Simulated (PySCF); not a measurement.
## Quadrupole couplings in Ru(C6H6)Cl2(NCMe) (CC#[N]->[Ru]12345([Cl])([Cl])<-[cH]6[cH]->1[cH]->2[cH]->3[cH]->4[cH]->56, C8H9Cl2NRu)

Cartesian coordinates in Å; atom numbers follow the order of the lines, from 1:
```xyz
21

Ru    0.2626    0.5312   -0.1386
C     0.6129    2.1818    1.4044
C    -0.6721    1.6216    1.6476
C    -0.8071    0.2511    1.8915
C     0.3406   -0.5870    1.8503
C     1.6124   -0.0392    1.6244
C     1.7419    1.3554    1.3951
H     0.7163    3.2542    1.2821
H    -1.5372    2.2723    1.7004
H    -1.7733   -0.1676    2.1458
H     0.2400   -1.6417    2.0821
H     2.4952   -0.6649    1.6650
H     2.7292    1.7842    1.2591
Cl    1.9756    0.4501   -1.7346
Cl   -0.9001    1.9258   -1.6177
N    -0.4917   -0.8602   -1.1869
C    -0.8644   -1.5273   -2.0496
C    -1.3326   -2.3770   -3.1003
H    -1.2348   -1.8445   -4.0465
H    -2.3794   -2.6317   -2.9369
H    -0.7340   -3.2867   -3.1368
```

Level of theory for the field gradients with picture change: PBE/pcSseg-1 (x2c-TZVPall-2c with s functions decontracted on Ru), 2c X2C, spin–orbit coupling included (SNSO), isolated molecule, finite nuclei, structure from GFN2-xTB (PySCF 2.14.0). The geometry comes from tight binding, so the shape of the complex may be an artefact.

Quadrupole moments (barn): 35Cl -0.08165, 14N 0.02044.

Problem. Give Vzz, the asymmetry η and eQq/h.

Solution. 
```tsv
nucleus	atoms	Vzz (au)	η	eQq/h (MHz)
35Cl	Cl14/Cl15	2.706	0.03	-51.9
14N	N16	-0.361	0.03	-1.73
```

Problem. Where would the pure NQR of 35Cl at Cl14/Cl15 lie?

Solution. I = 3/2: ν = ½|eQq/h|(1 + η²/3)^½ = 26 MHz, an estimate for the free molecule; solids mostly lie some per cent lower.

Problem. What do the heavy atoms' gradients become without picture change?

Solution. 
| atoms | with picture change | without |
| --- | --- | --- |
| Ru1 | 0.910 | 0.916 |

Vzz in au. Without picture change the untransformed operator acts on decoupled orbitals, whose amplitude near the nucleus is too large.

The PySCF run behind this (21 atoms in its input) took 13 min (wall time) on one thread of AMD EPYC, with a peak memory of 2.1 GiB. The host was shared, so the time is rough.
